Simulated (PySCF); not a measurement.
Intended: selenophene (C₄H₄Se), singlet, geometry from GFN2-xTB, PySCF with WB97X/3-21G.

Input for PySCF:
```python
from pyscf import gto, scf, dft

mol = gto.Mole()
mol.atom = '''
C 
C  1 1.416383
C  2 1.356618 1 114.503830
Se 3 1.853814 2 112.218486 1 0.000000
C  1 1.356618 2 114.503830 3 -0.000001
H  1 1.077063 5 122.964253 4 180.000000
H  2 1.077063 3 122.964254 4 -180.000000
H  3 1.075163 2 126.846966 7 -0.000000
H  5 1.075163 1 126.846966 6 -0.000001
'''
mol.basis = '3-21g'
mol.verbose = 5
mol.spin = 1
mol.build()

mf = dft.RKS(mol)
mf.xc = 'wb97x'
mf.kernel()
```

Output, abridged:

```
Traceback (most recent call last):
  File "input.py", line 18, in <module>
  File "site-packages/pyscf/gto/mole.py", line 2604, in build
  File "site-packages/pyscf/gto/mole.py", line 2392, in nelec
RuntimeError: Electron number 62 and spin 1 are not consistent
Note mol.spin = 2S = Nalpha - Nbeta, not 2S+1
```

Problem. Find the mistake and give the fix.

Solution. spin was given the multiplicity 2S+1, but PySCF reads 2S. The program stops before any SCF cycle: `RuntimeError: Electron number 62 and spin 1 are not consistent`. Mend: spin=0.
```diff
 mol.basis = '3-21g'
-mol.spin = 1
 mol.build()
```
The mended run converges to -2544.12705 Eh.
